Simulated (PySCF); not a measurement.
C4H3S (SMILES [c-]1cccs1), charge -1, singlet, geometry from GFN2-xTB (in this run its highest filled SCF level lies above zero, so its values depend strongly on the basis, on diffuse functions most of all); TPSS/cc-pVDZ (PySCF).

Starting point, a job that works:

Here is a job for PySCF.
```python
from pyscf import gto, scf, dft

mol = gto.M(
    atom='''
S    -0.000828    0.052673    1.184693
C    -0.014587    1.382577   -0.007520
C     0.012791   -1.212093   -0.003802
C    -0.007513    0.738672   -1.228508
C     0.007464   -0.680177   -1.251335
H     0.023606   -2.243764    0.307910
H    -0.013331    1.310268   -2.157988
H     0.014035   -1.283140   -2.158023
''',
    basis='cc-pvdz',
    charge=-1,
    spin=0,
    verbose=4,
)

mf = dft.RKS(mol)
mf.xc = 'tpss'
mf.kernel()
mf.analyze()
```

It converges to -552.43553 Eh.

Edit:
```diff
     atom='''
-S    -0.000828    0.052673    1.184693
-C    -0.014587    1.382577   -0.007520
-C     0.012791   -1.212093   -0.003802
-C    -0.007513    0.738672   -1.228508
-C     0.007464   -0.680177   -1.251335
-H     0.023606   -2.243764    0.307910
-H    -0.013331    1.310268   -2.157988
-H     0.014035   -1.283140   -2.158023
+S    -0,00082766    0.05267305    1.18469317
+C    -0.01458724    1.38257716   -0.00751956
+C     0.01279089   -1.21209334   -0.00380212
+C    -0.00751256    0.73867156   -1.22850840
+C     0.00746439   -0.68017748   -1.25133482
+H     0.02360557   -2.24376413    0.30791021
+H    -0.01333077    1.31026799   -2.15798828
+H     0.01403491   -1.28314000   -2.15802336
 ''',
```

**Question.** Predict the outcome of the edited job.

**Answer.** A coordinate of atom 1 has a decimal comma. PySCF reads the comma as a separator and, with no input error, puts the S atom at (0, 82766, 0.053) Å, far from the other atoms. On that geometry the run doesn't converge: `SCF not converged.`.

Edit:
```diff
 mf = dft.RKS(mol)
-mf.xc = 'tpss'
+mf.xc = 'tsps'
 mf.kernel()
```

**Question.** What does the program do after this edit?

**Answer.** The functional is misspelt as tsps. The program stops before any SCF cycle: `KeyError: "LibXCFunctional: name 'TSPS' not found."`.

Edit:
```diff
     basis='cc-pvdz',
-    charge=-1,
     spin=0,
```

**Question.** Predict the outcome of the edited job.

**Answer.** The charge was left out. The program stops before any SCF cycle: `RuntimeError: Electron number 43 and spin 0 are not consistent`.

Edit:
```diff
     spin=0,
+    max_memory=4,
 )
```

**Question.** Predict the outcome of the edited job.

**Answer.** max_memory was typed in GB, but PySCF reads MB. The program accepts it and gives the same energy as the correct input, -552.43553 Eh, so here the slip does no harm.
